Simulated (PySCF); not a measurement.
Zr(eta5-pyrrolyl)Cl3, C4H4Cl3NZr (singlet state).
Bonds: Zr1–N2, Zr1–C3, Zr1–C4, Zr1–C5, Zr1–C6, Zr1–Cl11, Zr1–Cl12, Zr1–Cl13, N2–C3, N2–C6, C3–C4, C4–C5, C5–C6. Hydrogens: H7 on C3; H8 on C4; H9 on C5; H10 on C6.

Method used: PySCF 2.14.0, PBE0-D3(BJ)/def2-SVP geometry optimisation, gas phase, def2 core potentials past Kr.

(1) Give the optimised bond lengths and angles.

## Answers

(1) 
```
              bond  length (pm)
            Zr1–N2        237.4
    Zr1–C3, Zr1–C6        244.4
    Zr1–C4, Zr1–C5        259.0
Zr1–Cl11, Zr1–Cl12        234.9
          Zr1–Cl13        233.6
      N2–C3, N2–C6        136.3
      C3–C4, C5–C6        141.0
     C3–H7, C6–H10        109.1
             C4–C5        141.2
      C4–H8, C5–H9        108.9
```

Bonds in one row agree within 1 pm and their mean is given. A selection of angles:
```
        angle  degrees
    N2–Zr1–C3     32.8
    N2–Zr1–C4     54.7
  N2–Zr1–Cl11    124.6
  N2–Zr1–Cl12    121.9
  N2–Zr1–Cl13     91.4
    C3–Zr1–C4     32.4
    C3–Zr1–C5     53.0
    C3–Zr1–C6     53.0
  C3–Zr1–Cl11    136.6
  C3–Zr1–Cl12     90.6
  C3–Zr1–Cl13    110.3
    C4–Zr1–C5     31.6
  C4–Zr1–Cl11    107.8
  C4–Zr1–Cl12     84.8
  C4–Zr1–Cl13    142.5
  C5–Zr1–Cl11     83.6
  C5–Zr1–Cl12    110.9
  C5–Zr1–Cl13    140.4
  C6–Zr1–Cl13    108.1
Cl11–Zr1–Cl12    105.1
Cl12–Zr1–Cl13    104.1
    Zr1–N2–C3     76.5
     C3–N2–C6    106.2
    Zr1–C3–N2     70.7
    Zr1–C3–C4     79.4
    Zr1–C3–H7    115.3
     N2–C3–C4    111.1
     N2–C3–H7    120.9
     C4–C3–H7    127.9
    Zr1–C4–C3     68.2
    Zr1–C4–C5     74.2
    Zr1–C4–H8    121.1
     C3–C4–C5    105.8
     C3–C4–H8    127.0
     C5–C4–H8    127.2
```

Torsions: N2–Zr1–C4–C3 -36° (synclinal); N2–Zr1–C5–C4 -78° (synclinal). The mirror-image conformer, all signs reversed, is as good.

The C–Zr distances run from 2.442 Å (Zr1–C6) to 2.590 Å (Zr1–C4), a spread of 0.148 Å. Zr1 (zirconium bonded to 4 C, 3 Cl and N) has angles from 31.6° to 142.5°. N2 (nitrogen bonded to 2 C and Zr) is pyramidal (angles 106.2°, 76.5° and 76.3°, sum 259.0°, 0.82 Å off the plane of its three neighbours). All 3 C–C bonds measure 1.410 to 1.412 Å.

Point group: near Cs, missed by 0.16 Å at most; the miss may be what the optimiser left on a soft mode. No PBE0-D3(BJ)/def2-SVP frequencies stand behind this structure, so it isn't proved a minimum.

Run time: the PBE0-D3(BJ)/def2-SVP geometry optimisation behind this (13 atoms in its input) took 5.3 min on one thread of Arm Neoverse V1, with a peak memory of 0.78 GiB. The host was shared with other jobs, which can slow a run.
